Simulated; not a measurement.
Geometry optimisation, DFT PBE-D3(BJ), scalar-relativistic, plane waves, PAW.

Input file:

```yaml
crystal:
  lattice:
    - [10.04, 0.0, 0.0]
    - [-5.02, 8.694895, 0.0]
    - [0.0, 0.0, 12.0]
  atoms:
    - { symbol: B, position: [0.0, 0.0, 0.0833333] }
    - { symbol: "N", position: [0.1666667, 0.0833333, 0.0833333] }
    - { symbol: B, position: [0.0, 0.25, 0.0833333] }
    - { symbol: "N", position: [0.1666667, 0.3333333, 0.0833333] }
    - { symbol: B, position: [0.0, 0.5, 0.0833333] }
    - { symbol: "N", position: [0.1666667, 0.5833333, 0.0833333] }
    - { symbol: B, position: [0.0, 0.75, 0.0833333] }
    - { symbol: "N", position: [0.1666667, 0.8333333, 0.0833333] }
    - { symbol: B, position: [0.25, 0.0, 0.0833333] }
    - { symbol: "N", position: [0.4166667, 0.0833333, 0.0833333] }
    - { symbol: B, position: [0.25, 0.25, 0.0833333] }
    - { symbol: "N", position: [0.4166667, 0.3333333, 0.0833333] }
    - { symbol: B, position: [0.25, 0.5, 0.0833333] }
    - { symbol: "N", position: [0.4166667, 0.5833333, 0.0833333] }
    - { symbol: B, position: [0.25, 0.75, 0.0833333] }
    - { symbol: "N", position: [0.4166667, 0.8333333, 0.0833333] }
    - { symbol: B, position: [0.5, 0.0, 0.0833333] }
    - { symbol: "N", position: [0.6666667, 0.0833333, 0.0833333] }
    - { symbol: B, position: [0.5, 0.25, 0.0833333] }
    - { symbol: "N", position: [0.6666667, 0.3333333, 0.0833333] }
    - { symbol: B, position: [0.5, 0.5, 0.0833333] }
    - { symbol: "N", position: [0.6666667, 0.5833333, 0.0833333] }
    - { symbol: B, position: [0.5, 0.75, 0.0833333] }
    - { symbol: "N", position: [0.6666667, 0.8333333, 0.0833333] }
    - { symbol: B, position: [0.75, 0.0, 0.0833333] }
    - { symbol: "N", position: [0.9166667, 0.0833333, 0.0833333] }
    - { symbol: B, position: [0.75, 0.25, 0.0833333] }
    - { symbol: "N", position: [0.9166667, 0.3333333, 0.0833333] }
    - { symbol: B, position: [0.75, 0.5, 0.0833333] }
    - { symbol: "N", position: [0.9166667, 0.5833333, 0.0833333] }
    - { symbol: B, position: [0.75, 0.75, 0.0833333] }
    - { symbol: "N", position: [0.9166667, 0.8333333, 0.0833333] }
    - { symbol: S, position: [0.8310704, 0.2936895, 0.2325] }
    - { symbol: H, position: [0.8299673, 0.161347, 0.2491667] }
    - { symbol: H, position: [0.9829061, 0.3785075, 0.2491667] }
basis:
  ecutwfc: 420.0
kpoints:
  mp_grid: { grid: [1, 1, 1] }
hamiltonian:
  xc: pbe
  dispersion: d3bj
scf:
  occupations: { method: gaussian, width: 0.05 }
  lower_state_search: "off"
relax:
  f_tol: 0.03
  max_steps: 60
  adjacent_minimum: "off"
output:
  write_density: true
  write_potential: true
  elf: true
  volumetric_format: npy
```

Launched with:

```bash
$ dft run input.yaml --threads 2 --pin off --max-ram 5120MiB --backend cpu --events-out ev --progress --plain --runs-dir out
```

Where does it end, and by what steps?

It converged. The force dipped under the threshold on the way, but the program's further checks kept it going. Limits of this set-up: coarse k mesh, slab without dipole correction, a typed lattice constant that wasn't relaxed here. After 26 steps the energy has fallen by 5.481 eV; S33 moved furthest, 1.86 Å. The start is strongly strained (largest force component 10 eV/Å), so its close contacts needn't be bonds. Parted: B27–S33 (1.92 → 3.74 Å), N28–S33 (1.94 → 3.79 Å).

```json
{"step": "0", "energy less start (eV)": "0.0000", "largest force component (eV/Å)": "10.372", "accepted": "yes"}
{"step": "1", "energy less start (eV)": "-2.6455", "largest force component (eV/Å)": "6.357", "accepted": "yes"}
{"step": "2", "energy less start (eV)": "-3.9125", "largest force component (eV/Å)": "2.999", "accepted": "yes"}
{"step": "3", "energy less start (eV)": "-4.4329", "largest force component (eV/Å)": "1.984", "accepted": "yes"}
{"step": "4", "energy less start (eV)": "-4.8744", "largest force component (eV/Å)": "1.526", "accepted": "yes"}
{"step": "5", "energy less start (eV)": "-5.1804", "largest force component (eV/Å)": "0.977", "accepted": "yes"}
{"step": "6", "energy less start (eV)": "-5.3577", "largest force component (eV/Å)": "0.407", "accepted": "yes"}
{"step": "7", "energy less start (eV)": "-5.4299", "largest force component (eV/Å)": "0.283", "accepted": "yes"}
{"step": "8", "energy less start (eV)": "-5.4614", "largest force component (eV/Å)": "0.178", "accepted": "yes"}
{"step": "9", "energy less start (eV)": "-5.4712", "largest force component (eV/Å)": "0.019", "accepted": "yes"}
{"step": "10", "energy less start (eV)": "-5.4712", "largest force component (eV/Å)": "0.019", "accepted": "yes"}
{"step": "11", "energy less start (eV)": "-5.4673", "largest force component (eV/Å)": "0.486", "accepted": "no"}
{"step": "12", "energy less start (eV)": "-5.4723", "largest force component (eV/Å)": "0.032", "accepted": "yes"}
{"step": "13", "energy less start (eV)": "-5.4727", "largest force component (eV/Å)": "0.072", "accepted": "yes"}
{"step": "14", "energy less start (eV)": "-5.4729", "largest force component (eV/Å)": "0.191", "accepted": "yes"}
{"step": "15", "energy less start (eV)": "-5.4744", "largest force component (eV/Å)": "0.005", "accepted": "yes"}
{"step": "16", "energy less start (eV)": "-5.4744", "largest force component (eV/Å)": "0.005", "accepted": "yes"}
{"step": "17", "energy less start (eV)": "-5.4751", "largest force component (eV/Å)": "0.076", "accepted": "yes"}
{"step": "18", "energy less start (eV)": "-5.4747", "largest force component (eV/Å)": "0.236", "accepted": "no"}
{"step": "19", "energy less start (eV)": "-5.4760", "largest force component (eV/Å)": "0.022", "accepted": "yes"}
{"step": "20", "energy less start (eV)": "-5.4771", "largest force component (eV/Å)": "0.068", "accepted": "yes"}
{"step": "21", "energy less start (eV)": "-5.4766", "largest force component (eV/Å)": "0.259", "accepted": "no"}
{"step": "22", "energy less start (eV)": "-5.4778", "largest force component (eV/Å)": "0.079", "accepted": "yes"}
{"step": "23", "energy less start (eV)": "-5.4790", "largest force component (eV/Å)": "0.051", "accepted": "yes"}
{"step": "24", "energy less start (eV)": "-5.4794", "largest force component (eV/Å)": "0.165", "accepted": "yes"}
{"step": "25", "energy less start (eV)": "-5.4806", "largest force component (eV/Å)": "0.060", "accepted": "yes"}
{"step": "26", "energy less start (eV)": "-5.4814", "largest force component (eV/Å)": "0.016", "accepted": "yes"}
```

```xyz
35
Lattice="10.0400 0.0000 0.0000 -5.0200 8.6949 0.0000 0.0000 0.0000 12.0000" Properties=species:S:1:pos:R:3
B 0.034 0.043 0.907
N 1.288 0.767 0.909
B -1.220 2.215 0.901
N 0.033 2.941 0.906
B -2.477 4.392 0.901
N -1.222 5.115 0.908
B -3.732 6.564 0.909
N -2.477 7.288 0.911
B 2.543 0.043 0.911
N 3.799 0.767 0.910
B 1.289 2.216 0.909
N 2.543 2.941 0.910
B 0.034 4.390 0.908
N 1.288 5.115 0.911
B -1.222 6.564 0.911
N 0.033 7.289 0.913
B 5.052 0.042 0.910
N 6.309 0.767 0.910
B 3.798 2.216 0.907
N 5.053 2.941 0.898
B 2.544 4.390 0.910
N 3.799 5.115 0.909
B 1.289 6.563 0.912
N 2.544 7.289 0.910
B 7.565 0.042 0.904
N 8.819 0.767 0.900
B 6.307 2.217 0.898
N 7.563 2.941 0.901
B 5.053 4.390 0.904
N 6.308 5.115 0.905
B 3.799 6.564 0.910
N 5.053 7.288 0.909
S 7.100 1.986 4.543
H 6.706 1.065 3.633
H 7.484 2.830 3.558
```

Whether the end is a true minimum wasn't checked by a vibrational analysis.

Run time: 40 s on 2 threads of AMD EPYC 9R45 96-Core Processor (Zen 5), with other jobs on the host, peak memory 0.88 GiB.
